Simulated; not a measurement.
Reaction (redistribution): `C[CH2][Al]([SiH3])[Cl]` + `CSS[SiH3]` → `[CH3][Al]([SiH3])[Cl]` + `CCSS[SiH3]`

Gas-phase electronic energies from the program, PBE0-D4/def2-TZVP geometries. CCSD(T)/CBS adds triple-zeta CCSD(T) − MP2 to the extrapolated MP2 energy (def2 sets, frozen cores). Functionals use def2-TZVPP. One conformer a species, not always the lowest.

| level | ΔE (kJ/mol) |
| --- | --- |
| PBE-D4 | -21.7 |
| B2PLYP | -21.7 |
| PBE | -20.5 |
| MP2/CBS(def2) | -25.0 |

Task: What does CCSD(T)/CBS give? (Estimate.)

Result: Computed: -23.0 kJ/mol. The listed levels differ from it by 1.3, 1.3, 2.5, -2.0 kJ/mol.

Largest T1 diagnostic among the species: 0.012.

In def2-TZVPP, CCSD(T) changes the Hartree–Fock value by −3.7 kJ/mol (the triples alone add −1.0 kJ/mol) and MP2 changes it by −5.7 kJ/mol.

CCSD(T)/CBS has its own doubt, a few kJ/mol and more with outer-core shells, so smaller differences from it don't rank the levels.

Wall-clock times of runs on species here: PBE0-D4/def2-TZVP vibrational analysis (3 runs), 76 s to 9.5 min each. They ran on 2 to 4 threads of Intel Xeon at 2.5 GHz (where recorded). Some shared hosts; development build.
